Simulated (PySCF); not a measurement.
Intended: NP, triplet, geometry from GFN2-xTB (a higher spin typed on purpose: for a closed-shell molecule this is an excited state), BLYP/6-31G, TDA (PySCF).

Input for PySCF:
```python
from pyscf import gto, scf, dft, tdscf

mol = gto.Mole()
mol.atom = '''
    N    -0.00000000   -0.00000000   -1.04210898
    P     0.00000000    0.00000000    0.48631752
'''
mol.basis = '6-31g'
mol.spin = 2
mol.verbose = 3
mol.build()

mf = dft.UKS(mol)
mf.xc = 'blyp'
mf.max_cycle = 2
mf.kernel()
td = mf.TDA()
td.nstates = 5
td.kernel()
td.analyze()
```

It wrote (shortened):

```
SCF not converged.
SCF energy = -394.885842921423 after 2 cycles  <S^2> = 2.0018087  2S+1 = 3.0012056

WARN: Ground state SCF is not converged

Excitation energies (eV)
[2.38440789 2.51075705 3.21837223 4.98975893 5.31796193]

** Excitation energies and oscillator strengths **
Excited State   1:      2.38441 eV    519.98 nm  f=0.0011
Excited State   2:      2.51076 eV    493.81 nm  f=0.0001
Excited State   3:      3.21837 eV    385.24 nm  f=0.0026
Excited State   4:      4.98976 eV    248.48 nm  f=0.0093
Excited State   5:      5.31796 eV    233.14 nm  f=0.0179
```

Find the mistake and give the fix.

The response ran on an unconverged SCF. The run doesn't converge: `WARN: Ground state SCF is not converged`. Mend: converge the SCF first.
```diff
 mf.xc = 'blyp'
-mf.max_cycle = 2
 mf.kernel()
```
The mended run converges to -395.84800 Eh.
